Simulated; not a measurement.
# Energy profile

The step: CH₃AlCl₂ ([CH3][Al]([Cl])[Cl]) + SnHCl₃ ([Cl][SnH]([Cl])[Cl]) → CH₃Cl₃Sn ([CH3][Sn]([Cl])([Cl])[Cl]) + AlHCl₂ ([Cl][AlH][Cl]); bonds formed: Al1–H6, C2–Sn5; bonds broken: Al1–C2, Sn5–H6 (atoms numbered as in the saddle structure below).

Al1  (-0.205, -1.418, 0.567)
C2  (-1.246, 0.157, -0.249)
Cl3  (-0.234, -2.994, -0.799)
Cl4  (-0.635, -1.627, 2.595)
Sn5  (1.122, 0.904, -0.262)
H6  (1.398, -0.802, 0.519)
Cl7  (0.326, 2.357, -1.888)
Cl8  (1.213, 2.088, 1.701)
Cl9  (3.196, 0.512, -1.217)
H10  (-2.049, -0.475, 0.186)
H11  (-1.415, 0.158, -1.324)
H12  (-1.471, 1.140, 0.171)
(Å)

Electronic energies by CCSD(T) at an estimated basis limit (MP2 extrapolated from triple and quadruple zeta, plus CCSD(T) − MP2 in triple zeta), on PBE0-D4/def2-TZVP structures; CH4AlCl5Sn, closed shell; no counterpoise correction. Basis: def2-TZVPP and def2-QZVPP; cores frozen in the correlated methods. Filled d shells of the heavier atoms are correlated. Core potentials replace the inner electrons of the atoms past krypton. The def2 sets are not built for correlating such inner shells, so the correlated values are less sure here. Extrapolation: Hartree–Fock as exp(−7.88 √X), correlation as X^−2.97.

**Question.** Give the profile in eV, counted from the separated reactants. (To be estimated.)

**Answer.** Computed:
```tsv
point	eV
separated: CH3AlCl2 (linked as [CH3][Al]([Cl])[Cl]; Al1, C2, Cl3, Cl4, H10, H11, H12; singlet) + SnHCl3 (linked as [Cl][SnH]([Cl])[Cl]; Sn5, H6, Cl7, Cl8, Cl9; singlet)	0.000
start structure	-0.103
saddle	0.622
end structure	-0.076
separated: AlHCl2 (linked as [Cl][AlH][Cl]; Al1, Cl3, Cl4, H6; singlet) + CH3Cl3Sn (linked as [CH3][Sn]([Cl])([Cl])[Cl]; C2, Sn5, Cl7, Cl8, Cl9, H10, H11, H12; singlet)	-0.014
```

The T1 diagnostic stays at or below 0.012.

Ligand swaps between two centres remove the fluorinated layer in thermal atomic layer etching, and scramble precursors in the gas phase.

For scale, one of the runs: CCSD(T)/def2-TZVPP, 389 basis functions, launched by `dft run in.yaml --threads 4 --pin off --events-out ev --progress --plain --max-ram 66560MiB --backend cuda --devices 0, --max-vram 37GiB`. The run took 29 s on 4 CPU threads of an AMD EPYC 7R13 and a share of one NVIDIA H100 (shared host), with 1.6 GiB of host memory at its peak.
